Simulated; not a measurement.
Molecular dynamics of BrH5Sn

Input file:

```yaml
crystal:
  periodic: [false, false, false]
  atoms:
    - { symbol: Sn, position_ang: [-0.17336, 0.0, -0.130657] }
    - { symbol: H, position_ang: [-0.048224, -1.0e-06, 1.858666] }
    - { symbol: H, position_ang: [1.553085, 0.0, -0.01013] }
    - { symbol: H, position_ang: [-0.682134, 1.485164, -0.777205] }
    - { symbol: H, position_ang: [-0.682134, -1.485164, -0.777204] }
    - { symbol: Br, position_ang: [-2.748744, 0.0, 1.357278] }
    - { symbol: H, position_ang: [-0.970187, 0.0, 1.887351] }
basis:
  gaussian: { orbitals: def2-SVP }
hamiltonian:
  xc: pbe0
md:
  timestep: 0.5
  n_steps: 200
  ensemble: nve
  temperature: 300.0
  initial_velocities: maxwell_boltzmann
  seed: 11977
```

Run as:

```bash
$ dft run input.yaml --threads 1 --pin off --max-ram 2048MiB --backend cpu --events-out ev --progress --plain --runs-dir out
```

It starts at the highest image of a converged band, a first-order saddle point between two minima.

Output, in part (one step line in 7, the closing report, with atoms numbered from 0):

```
md step     0: t =     0.00 fs  T =   300.0 K  F+E_penalty+E_count = -75940.36691797 eV  E_kin = 0.193890 eV  conserved = -75940.17302797 eV  (26 SCF iters)
md step     7: t =     3.50 fs  T =   142.0 K  F+E_penalty+E_count = -75940.26408352 eV  E_kin = 0.091804 eV  conserved = -75940.17227944 eV  (29 SCF iters)
md step    14: t =     7.00 fs  T =   196.5 K  F+E_penalty+E_count = -75940.29960607 eV  E_kin = 0.126969 eV  conserved = -75940.17263731 eV  (28 SCF iters)
md step    21: t =    10.50 fs  T =   262.5 K  F+E_penalty+E_count = -75940.34189948 eV  E_kin = 0.169671 eV  conserved = -75940.17222850 eV  (25 SCF iters)
md step    28: t =    14.00 fs  T =   401.3 K  F+E_penalty+E_count = -75940.43148759 eV  E_kin = 0.259351 eV  conserved = -75940.17213665 eV  (28 SCF iters)
md step    35: t =    17.50 fs  T =   904.4 K  F+E_penalty+E_count = -75940.75870570 eV  E_kin = 0.584520 eV  conserved = -75940.17418580 eV  (25 SCF iters)
md step    42: t =    21.00 fs  T =  1219.8 K  F+E_penalty+E_count = -75940.96240326 eV  E_kin = 0.788360 eV  conserved = -75940.17404291 eV  (25 SCF iters)
md step    49: t =    24.50 fs  T =  1561.5 K  F+E_penalty+E_count = -75941.18222185 eV  E_kin = 1.009173 eV  conserved = -75940.17304912 eV  (25 SCF iters)
md step    56: t =    28.00 fs  T =  1901.6 K  F+E_penalty+E_count = -75941.40248451 eV  E_kin = 1.229005 eV  conserved = -75940.17347918 eV  (24 SCF iters)
md step    63: t =    31.50 fs  T =  2044.6 K  F+E_penalty+E_count = -75941.49334202 eV  E_kin = 1.321451 eV  conserved = -75940.17189053 eV  (25 SCF iters)
md step    70: t =    35.00 fs  T =  2310.4 K  F+E_penalty+E_count = -75941.66518800 eV  E_kin = 1.493235 eV  conserved = -75940.17195264 eV  (24 SCF iters)
md step    77: t =    38.50 fs  T =  2311.8 K  F+E_penalty+E_count = -75941.66577891 eV  E_kin = 1.494085 eV  conserved = -75940.17169395 eV  (25 SCF iters)
md step    84: t =    42.00 fs  T =  2464.0 K  F+E_penalty+E_count = -75941.76431041 eV  E_kin = 1.592486 eV  conserved = -75940.17182406 eV  (25 SCF iters)
md step    91: t =    45.50 fs  T =  2585.1 K  F+E_penalty+E_count = -75941.84331184 eV  E_kin = 1.670736 eV  conserved = -75940.17257556 eV  (31 SCF iters)
md step    98: t =    49.00 fs  T =  2541.7 K  F+E_penalty+E_count = -75941.81592287 eV  E_kin = 1.642715 eV  conserved = -75940.17320766 eV  (24 SCF iters)
md step   105: t =    52.50 fs  T =  2613.2 K  F+E_penalty+E_count = -75941.86230271 eV  E_kin = 1.688908 eV  conserved = -75940.17339429 eV  (32 SCF iters)
md step   112: t =    56.00 fs  T =  2589.0 K  F+E_penalty+E_count = -75941.84740719 eV  E_kin = 1.673292 eV  conserved = -75940.17411478 eV  (30 SCF iters)
md step   119: t =    59.50 fs  T =  2720.2 K  F+E_penalty+E_count = -75941.93223646 eV  E_kin = 1.758081 eV  conserved = -75940.17415571 eV  (30 SCF iters)
md step   126: t =    63.00 fs  T =  2829.3 K  F+E_penalty+E_count = -75942.00254214 eV  E_kin = 1.828595 eV  conserved = -75940.17394755 eV  (30 SCF iters)
md step   133: t =    66.50 fs  T =  2872.8 K  F+E_penalty+E_count = -75942.03095791 eV  E_kin = 1.856692 eV  conserved = -75940.17426606 eV  (24 SCF iters)
md step   140: t =    70.00 fs  T =  2783.0 K  F+E_penalty+E_count = -75941.97174429 eV  E_kin = 1.798653 eV  conserved = -75940.17309133 eV  (24 SCF iters)
md step   147: t =    73.50 fs  T =  2502.6 K  F+E_penalty+E_count = -75941.79022637 eV  E_kin = 1.617433 eV  conserved = -75940.17279371 eV  (25 SCF iters)
md step   154: t =    77.00 fs  T =  2306.1 K  F+E_penalty+E_count = -75941.66264157 eV  E_kin = 1.490457 eV  conserved = -75940.17218418 eV  (24 SCF iters)
md step   161: t =    80.50 fs  T =  2028.0 K  F+E_penalty+E_count = -75941.48241265 eV  E_kin = 1.310725 eV  conserved = -75940.17168750 eV  (24 SCF iters)
md step   168: t =    84.00 fs  T =  1712.7 K  F+E_penalty+E_count = -75941.27851983 eV  E_kin = 1.106923 eV  conserved = -75940.17159726 eV  (24 SCF iters)
md step   175: t =    87.50 fs  T =  1678.2 K  F+E_penalty+E_count = -75941.25665981 eV  E_kin = 1.084600 eV  conserved = -75940.17205944 eV  (24 SCF iters)
md step   182: t =    91.00 fs  T =  1652.2 K  F+E_penalty+E_count = -75941.23978155 eV  E_kin = 1.067808 eV  conserved = -75940.17197338 eV  (20 SCF iters)
md step   189: t =    94.50 fs  T =  2013.2 K  F+E_penalty+E_count = -75941.47471129 eV  E_kin = 1.301106 eV  conserved = -75940.17360514 eV  (24 SCF iters)
md step   196: t =    98.00 fs  T =  2383.3 K  F+E_penalty+E_count = -75941.71368391 eV  E_kin = 1.540314 eV  conserved = -75940.17336979 eV  (24 SCF iters)
md step   200: t =   100.00 fs  T =  2510.6 K  F+E_penalty+E_count = -75941.79470880 eV  E_kin = 1.622616 eV  conserved = -75940.17209293 eV  (24 SCF iters)
Total energy: -75941.79474686 eV, -2790.8094817499 hartree
Atom 0 at    -0.437419    -0.008550    -0.087925 Å, force     0.675233     0.449246    -2.960103 eV/Å
Atom 1 at     3.192744     0.264209     9.102350 Å, force    -0.951747     1.349272    -0.080258 eV/Å
Atom 2 at     0.916473    -0.175383     0.787072 Å, force     1.089252    -0.227208     0.843143 eV/Å
Atom 3 at    -0.575572     1.520218    -0.884121 Å, force     0.330488    -0.140641     0.079839 eV/Å
Atom 4 at    -0.762058    -1.204792    -1.289978 Å, force     0.343880     0.016037     0.177604 eV/Å
Atom 5 at    -2.436227    -0.004125     1.109655 Å, force    -2.438859    -0.097417     1.859543 eV/Å
Atom 6 at     2.723256     0.929691     9.062719 Å, force     0.951753    -1.349289     0.080232 eV/Å
Dipole moment:     0.390083    -0.038551    -0.096296 e Å
```

All steps were run. The conserved energy stayed within 0.27 meV per atom of its start (net change 0.13 meV per atom), so the integration is sound. The kinetic energy rose, since the run started high on the potential surface and went downhill. It ends in pieces (BrH3Sn + H2), so much of that is their flight and rotation, not heat. A run of 0.1 ps of so small a system gives no equilibrium averages. The orbitals stay closed-shell, which can raise the energy where a bond breaks towards radicals; this wasn't checked here.

Between its relaxed ends the band would form Sn1–Br6, H2–H7 and break Sn1–H2, Br6–H7. These pairs go: Sn1–Br6 2.97 → 2.33 Å, H2–H7 0.92 → 0.82 Å, Sn1–H2 1.99 → 9.89 Å, Br6–H7 1.86 → 9.53 Å. In the last frame they stand as after the step (other bonds may differ from the relaxed reactants and products). It ends as BrH3Sn + H2. Pairs count as bonded within 1.25 times the sum of covalent radii (0.12 Å more for H–H).

Last frame:

```xyz
7
Properties=species:S:1:pos:R:3
Sn -0.437 -0.009 -0.088
H 3.193 0.264 9.102
H 0.916 -0.175 0.787
H -0.576 1.520 -0.884
H -0.762 -1.205 -1.290
Br -2.436 -0.004 1.110
H 2.723 0.930 9.063
```

Time of the run: 6.7 min on 1 thread of Intel(R) Xeon(R) 6975P-C (Granite Rapids), on a shared host, peak memory 0.23 GiB.
